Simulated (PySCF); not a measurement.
Radial density of No⁵⁹⁺ (nobelium, charge +59)

M06-L, [Kr] 4d7, high-spin 4F determinant. Computed with PySCF 2.14 in an even-tempered Gaussian basis (17 s from 8.9 bohr⁻², ratio 2.5; 11 p from 12 bohr⁻², ratio 2.5; 8 d from 12 bohr⁻², ratio 2.5; 4 f from 53 bohr⁻², ratio 2.7; 3 g from 80 bohr⁻², ratio 2.7), with the non-relativistic Hamiltonian (point nucleus).

```json
{"r (bohr)": "0.000282", "4πr²ρ (e/bohr)": "0.7227", "4πr²(ρα − ρβ)": "0.0000"}
{"r (bohr)": "0.000473", "4πr²ρ (e/bohr)": "1.966", "4πr²(ρα − ρβ)": "0.0000"}
{"r (bohr)": "0.000796", "4πr²ρ (e/bohr)": "5.209", "4πr²(ρα − ρβ)": "0.0000"}
{"r (bohr)": "0.00134", "4πr²ρ (e/bohr)": "13.19", "4πr²(ρα − ρβ)": "0.0001"}
{"r (bohr)": "0.00225", "4πr²ρ (e/bohr)": "31.00", "4πr²(ρα − ρβ)": "0.0001"}
{"r (bohr)": "0.00379", "4πr²ρ (e/bohr)": "64.21", "4πr²(ρα − ρβ)": "0.0003"}
{"r (bohr)": "0.00637", "4πr²ρ (e/bohr)": "108.1", "4πr²(ρα − ρβ)": "0.0008"}
{"r (bohr)": "0.0107", "4πr²ρ (e/bohr)": "133.1", "4πr²(ρα − ρβ)": "0.0055"}
{"r (bohr)": "0.0180", "4πr²ρ (e/bohr)": "124.6", "4πr²(ρα − ρβ)": "0.0639"}
{"r (bohr)": "0.0303", "4πr²ρ (e/bohr)": "158.3", "4πr²(ρα − ρβ)": "0.6065"}
{"r (bohr)": "0.0510", "4πr²ρ (e/bohr)": "189.1", "4πr²(ρα − ρβ)": "3.3335"}
{"r (bohr)": "0.0858", "4πr²ρ (e/bohr)": "167.1", "4πr²(ρα − ρβ)": "5.9007"}
{"r (bohr)": "0.144", "4πr²ρ (e/bohr)": "137.9", "4πr²(ρα − ρβ)": "-0.0566"}
{"r (bohr)": "0.243", "4πr²ρ (e/bohr)": "79.47", "4πr²(ρα − ρβ)": "13.9712"}
{"r (bohr)": "0.408", "4πr²ρ (e/bohr)": "24.54", "4πr²(ρα − ρβ)": "4.0392"}
{"r (bohr)": "0.687", "4πr²ρ (e/bohr)": "0.1632", "4πr²(ρα − ρβ)": "0.0310"}
```

A non-relativistic calculation at this Z misses sizeable relativistic shifts. Spin-orbit coupling is strong in this species (close to jj coupling), so the high-spin LS determinant is a model state, not a physical level.

Problem. Where is the radial spin density 4πr²(ρα − ρβ) most negative, and why is it negative at all?

Solution. Around r = 0.144 bohr, down to -0.0566 e/bohr: exchange with the open shell polarises the paired shells in an unrestricted calculation.
